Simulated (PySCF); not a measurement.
Isomers of C5H12InN, from PySCF, PBE0-D3(BJ)/def2-SVP geometry optimisation, gas phase, def2 core potentials past Kr. One conformer each, no zero-point energy, no frequencies.

Problem. Which isomer lies lower at this level?
A. `C[N+]#[C-]->[In]([CH3])([CH3])[CH3]` (In(CNMe)Me3): A = 2125, B = 751.1, C = 749.7 MHz, dipole 6.90 D
B. `CC#[N]->[In]([CH3])([CH3])[CH3]` (In(NCMe)Me3): A = 2124, B = 760.9, C = 760.4 MHz, dipole 6.71 D

Solution. B. That is In(NCMe)Me3 (`CC#[N]->[In]([CH3])([CH3])[CH3]`), 21.5 kcal/mol below the other.

| SMILES | mapped SMILES | E (Eh) | relative (kcal/mol) | relative (kJ/mol) | dipole (D) |
| --- | --- | --- | --- | --- | --- |
| CC#[N]->[In]([CH3])([CH3])[CH3] | – | -442.12321 | 0.0 | 0.0 | 6.71 |
| C[N+]#[C-]->[In]([CH3])([CH3])[CH3] | – | -442.08895 | 21.5 | 90.0 | 6.90 |

Of two timed runs behind this (PBE0-D3(BJ)/def2-SVP geometry optimisation), the shorter took 5.2 min of wall time and the longer 6.9 min, on one thread of Arm Neoverse V1 or Intel Xeon at 2.5 GHz. Shared hosts.
